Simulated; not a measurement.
Results of a calculation; reference values are marked as such.
Lr+, 102 electrons, occupied as [Rn] 5f14 7s2 (the NIST ground configuration).

Level of theory: scalar-relativistic Kohn-Sham, PBE, spin-polarised, spherical densities, finite nucleus; Fermi nuclear charge, rms radius 5.95 fm (estimated from 0.836 A^(1/3) + 0.57 fm); hard spherical wall at 6 bohr (a radial shooting solver on a logarithmic mesh with Libxc functionals).

Energy parts (eV):
total: -1020204.00
kinetic: 1268173.00
electron-nucleus: -2645098.87
Hartree: 372554.03
exchange-correlation: -15832.16

Orbitals (lengths in bohr, moments of r in powers of bohr; r(90%) holds 90 % of the orbital's charge):
[
 {"orbital": "1s", "occ.": "2", "eigenvalue (eV)": "-153755.0", "<r^4>": "1.044e-07", "<r>": "0.01143", "r(90%)": "0.0215"},
 {"orbital": "2s", "occ.": "2", "eigenvalue (eV)": "-30090.92", "<r^4>": "0.00001344", "<r>": "0.04790", "r(90%)": "0.0753"},
 {"orbital": "2p", "occ.": "6", "eigenvalue (eV)": "-23837.18", "<r^4>": "0.00001403", "<r>": "0.04633", "r(90%)": "0.0761"},
 {"orbital": "3s", "occ.": "2", "eigenvalue (eV)": "-7866.352", "<r^4>": "0.0004733", "<r>": "0.1241", "r(90%)": "0.183"},
 {"orbital": "3p", "occ.": "6", "eigenvalue (eV)": "-6173.053", "<r^4>": "0.0006258", "<r>": "0.1312", "r(90%)": "0.196"},
 {"orbital": "3d", "occ.": "10", "eigenvalue (eV)": "-4954.731", "<r^4>": "0.0004930", "<r>": "0.1201", "r(90%)": "0.186"},
 {"orbital": "4s", "occ.": "2", "eigenvalue (eV)": "-2135.247", "<r^4>": "0.009060", "<r>": "0.2658", "r(90%)": "0.380"},
 {"orbital": "4p", "occ.": "6", "eigenvalue (eV)": "-1584.917", "<r^4>": "0.01350", "<r>": "0.2917", "r(90%)": "0.420"},
 {"orbital": "4d", "occ.": "10", "eigenvalue (eV)": "-1120.508", "<r^4>": "0.01650", "<r>": "0.3012", "r(90%)": "0.444"},
 {"orbital": "4f", "occ.": "14", "eigenvalue (eV)": "-660.0502", "<r^4>": "0.01619", "<r>": "0.2897", "r(90%)": "0.443"},
 {"orbital": "5s", "occ.": "2", "eigenvalue (eV)": "-504.7062", "<r^4>": "0.1430", "<r>": "0.5354", "r(90%)": "0.754"},
 {"orbital": "5p", "occ.": "6", "eigenvalue (eV)": "-326.6414", "<r^4>": "0.2481", "<r>": "0.6104", "r(90%)": "0.866"},
 {"orbital": "5d", "occ.": "10", "eigenvalue (eV)": "-165.3283", "<r^4>": "0.4690", "<r>": "0.7020", "r(90%)": "1.02"},
 {"orbital": "5f", "occ.": "14", "eigenvalue (eV)": "-19.0202", "<r^4>": "3.045", "<r>": "0.9898", "r(90%)": "1.57"},
 {"orbital": "6s", "occ.": "2", "eigenvalue (eV)": "-77.9021", "<r^4>": "3.411", "<r>": "1.173", "r(90%)": "1.67"},
 {"orbital": "6p", "occ.": "6", "eigenvalue (eV)": "-37.0472", "<r^4>": "9.939", "<r>": "1.504", "r(90%)": "2.18"},
 {"orbital": "6d", "occ.": "0", "eigenvalue (eV)": "-7.2504", "<r^4>": "75.66", "<r>": "2.480", "r(90%)": "3.77"},
 {"orbital": "6f", "occ.": "0", "eigenvalue (eV)": "6.0682", "<r^4>": "258.9", "<r>": "3.720", "r(90%)": "4.86"},
 {"orbital": "7s", "occ.": "2", "eigenvalue (eV)": "-10.5797", "<r^4>": "124.7", "<r>": "2.974", "r(90%)": "4.17"},
 {"orbital": "7p", "occ.": "0", "eigenvalue (eV)": "-3.5306", "<r^4>": "213.3", "<r>": "3.483", "r(90%)": "4.68"}
]

The highest occupied level is 7s at -10.580 eV. The pressure on the wall is 2.76 GPa.

The calculation behind this needed 0.39 s of wall time on one thread (processor not recorded).
